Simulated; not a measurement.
Rb3+, 34 electrons, occupied as [Ar] 3d10 4s2 4p4.

Calculated with a radial shooting solver on a logarithmic mesh with Libxc functionals: Dirac Kohn-Sham, PBE, spin-unpolarised, spherical densities, finite nucleus; open shells fill j = l - 1/2 first; Fermi nuclear charge, rms radius 4.2036 fm.

Energy parts (eV):
total: -81057.487
kinetic: 83369.808
electron-nucleus: -194544.673
Hartree: 32831.805
exchange-correlation: -2714.427

Orbitals (lengths in bohr, moments of r in powers of bohr):
orbital  occ.  eigenvalue (eV)      <r>
1s1/2       2        -15064.02  0.04029
2s1/2       2        -2042.984   0.1775
2p1/2       2        -1856.349   0.1523
2p3/2       4        -1795.555   0.1563
3s1/2       2        -333.2923   0.5101
3p1/2       2        -266.4016   0.5112
3p3/2       4        -257.2575   0.5216
3d3/2       4        -140.2192   0.5216
3d5/2       6        -138.6634   0.5254
4s1/2       2         -63.9460    1.392
4p1/2       2         -47.3992    1.555
4p3/2       2         -46.3229    1.582

The highest occupied level is 4p3/2 at -46.323 eV. Summed over all electrons, <r^2> = 21.70 bohr^2, which gives a Langevin (diamagnetic) susceptibility term of -17.2 x 10^-6 cm^3/mol. The density falls to 0.001 e/bohr^3 at r = 3.21 bohr.

Timing: the run behind this took 0.1 s on one thread (processor not recorded).
